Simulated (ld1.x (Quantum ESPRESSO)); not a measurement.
## Logarithmic derivatives: Fr, TM

ld1.x (Quantum ESPRESSO) 7.5 input, shortened:

```
&input
   title='Fr', zed=87., rel=1, dft='PBESOL', iswitch=3,
   config='[Rn] 6d0 7s0.75 7p0.25'
 /
 &inputp
   pseudotype=2, tm=.true., lloc=1,
   nlcc=.false.
 /
3
7S  1  0   0.75   0.00  3.50  3.50  0.0
6D  3  2   0.00   0.00  4.20  4.20  0.0
7P  2  1   0.25   0.00  4.05  4.05  0.0
 &test
   configts(1)='6d0 7s0.75 7p0.25'
 /
```

The phase is arctan(r·u′/u) with u = r·R(r), unwrapped; energies in Ry, scanned from -2 to 5 Ry. A pole is an energy at which the radial function vanishes at the test radius. The pseudo phase is shifted by a multiple of π to meet the all-electron one at the reference energy, and phase errors are pseudo minus all-electron; the curves can meet again beyond the range given. Levels narrower than the energy grid can be missing from the lists of poles.

| channel | radius (bohr) | reference energy (Ry) | poles, all-electron | poles, pseudo | unbroken range about the reference energy with phases within 0.05 rad | phase error 1 Ry above the reference energy (rad) |
| --- | --- | --- | --- | --- | --- | --- |
| s | 4.55 | -0.17 | 0.64, 3.83 | 0.67, 2.90 | below 1.9 | +0.010 |
| p | 4.55 | -0.06 | -0.89, 1.42, 4.87 | 0.15, 2.30, 4.76 | -0.6 to 0.0 | -2.775 |
| d | 4.55 | -0.03 | 0.40, 2.77 | 0.45, 3.20 | below 0.7 | +0.123 |

Note: ghost state, extra bound levels that the all-electron valence spectrum of the same l lacks: s at -40.9 eV. A true bound ghost makes a file unfit for plane-wave use.

Phases in the s channel:

```csv
E (Ry),all-electron,pseudo
-2.00,1.410,1.402
-1.52,1.369,1.369
-1.04,1.305,1.306
-0.56,1.120,1.121
-0.08,-0.616,-0.615
0.40,-1.481,-1.475
0.88,-1.632,-1.621
1.36,-1.759,-1.738
1.84,-2.160,-2.156
2.32,-4.233,-4.459
2.80,-4.566,-4.688
3.28,-4.657,-4.796
3.76,-4.707,-4.989
4.24,-4.747,-6.870
4.72,-4.793,-7.645
```

The calculation behind this needed 2.5 s of wall time on one thread (processor not recorded).
